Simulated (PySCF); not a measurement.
Someone meant to run MP2/STO-3G (PySCF) on C2H6AlF, triplet, at a GFN2-xTB geometry (such geometries of metal compounds can be far from the true shape) (a higher spin typed on purpose: for a closed-shell molecule this is an excited state).

PySCF was given this input:
```python
from pyscf import gto, scf, mp

mol = gto.M(
    atom='''
Al    0.19980914   -0.19312548    0.17540542
C     1.86426202   -0.01408556   -1.33131879
H     2.71149304   -0.59501172   -0.98260111
H     2.10194063    1.04149136   -1.40422681
H     1.47358845   -0.39396865   -2.26892868
C    -1.33990430   -0.49273228    1.79163399
C    -1.33990430   -0.49273228    1.79163399
H    -2.20356044   -0.94327075    1.31501834
H    -1.57520826    0.49218926    2.17972022
H    -0.91915931   -1.13736804    2.55602788
F    -0.81475103    0.78749742   -0.71524128
''',
    basis='sto-3g',
    spin=2,
    verbose=4,
)

mf = scf.UHF(mol)
mf.kernel()

pt = mp.MP2(mf)
pt.kernel()
print('E(MP2) = %.10f' % pt.e_tot)
```

Output, abridged:

```
PySCF version 2.14.0

[INPUT] verbose = 4
[INPUT] num. atoms = 11
[INPUT] num. electrons = 46
[INPUT] charge = 0
[INPUT] spin (= nelec alpha-beta = 2S) = 2
[INPUT] symmetry False subgroup None
[INPUT] Mole.unit = angstrom
[INPUT] Symbol           X                Y                Z      unit          X                Y                Z       unit  Magmom
[INPUT]  1 Al     0.199809140000  -0.193125480000   0.175405420000 AA    0.377584551785  -0.364954264875   0.331468204564 Bohr   0.0
[INPUT]  2 C      1.864262020000  -0.014085560000  -1.331318790000 AA    3.522944642228  -0.026617850711  -2.515827897587 Bohr   0.0
[INPUT]  3 H      2.711493040000  -0.595011720000  -0.982601110000 AA    5.123979234264  -1.124409191706  -1.856846987594 Bohr   0.0
[INPUT]  4 H      2.101940630000   1.041491360000  -1.404226810000 AA    3.972092120796   1.968133431501  -2.653604087672 Bohr   0.0
[INPUT]  5 H      1.473588450000  -0.393968650000  -2.268928680000 AA    2.784678590822  -0.744492850165  -4.287653801371 Bohr   0.0
[INPUT]  6 C     -1.339904300000  -0.492732280000   1.791633990000 AA   -2.532052160127  -0.931129061933   3.385697556562 Bohr   0.0
[INPUT]  7 C     -1.339904300000  -0.492732280000   1.791633990000 AA   -2.532052160127  -0.931129061933   3.385697556562 Bohr   0.0
[INPUT]  8 H     -2.203560440000  -0.943270750000   1.315018340000 AA   -4.164125730526  -1.782523378813   2.485024511380 Bohr   0.0
[INPUT]  9 H     -1.575208260000   0.492189260000   2.179720220000 AA   -2.976712200553   0.930102902852   4.119074243977 Bohr   0.0
[INPUT] 10 H     -0.919159310000  -1.137368040000   2.556027880000 AA   -1.736959360744  -2.149314098433   4.830192659953 Bohr   0.0
[INPUT] 11 F     -0.814751030000   0.787497420000  -0.715241280000 AA   -1.539656306407   1.488154447602  -1.351610132183 Bohr   0.0

WARN: Atoms [5 6] have the same coordinates

WARN: Atoms [6 5] have the same coordinates

Traceback (most recent call last):
  File "input.py", line 3, in <module>
  File "site-packages/pyscf/gto/mole.py", line 119, in M
  File "site-packages/pyscf/gto/mole.py", line 2624, in build
  File "site-packages/pyscf/gto/mole.py", line 2854, in dump_input
  File "site-packages/pyscf/gto/mole.py", line 2440, in enuc
  File "site-packages/pyscf/gto/mole.py", line 1545, in classical_coulomb_energy
RuntimeError: Ill geometry
```

**Question.** Diagnose this run.

**Answer.** The line of atom 6 was pasted twice. The program stops before any SCF cycle: `RuntimeError: Ill geometry`. Mend: delete the second copy.
```diff
-C    -1.33990430   -0.49273228    1.79163399
```
The mended run converges to -415.32766 Eh.
